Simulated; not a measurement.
Kinetic energies: the exact non-interacting value of the Kohn-Sham orbitals and orbital-free approximations, in hartree. Species: Am [Rn] 5f7 7s2; Yb2+ [Xe] 4f14. All-electron calculation, non-relativistic Kohn-Sham, LDA (Slater exchange, Perdew-Wang correlation), spin-polarised, spherical densities, point nucleus. Program: a radial shooting solver on a logarithmic mesh with Libxc functionals. Every spin shell is full or empty, so the densities are truly spherical. Functionals are evaluated on that one density, not self-consistently.

functional,Am,Yb2+
exact,27682.5,13382.2
Thomas-Fermi,26477,12727
TF + vW,35720,17687
TF + vW/9,27504,13278
LC94,27693,13375
APBEK,27698,13379
revAPBEK,27733,13399
Perdew 92,27506,13280
Thakkar,27457,13274
Pearson,27467,13255
LKT,31811,15614
PG1,30896,15122
DePristo-Kress,27629,13347
Ernzerhof,27557,13309

Run times: of two timed runs behind this, the shorter took 0.41 s of wall time and the longer 0.49 s, on one thread (processor not recorded).
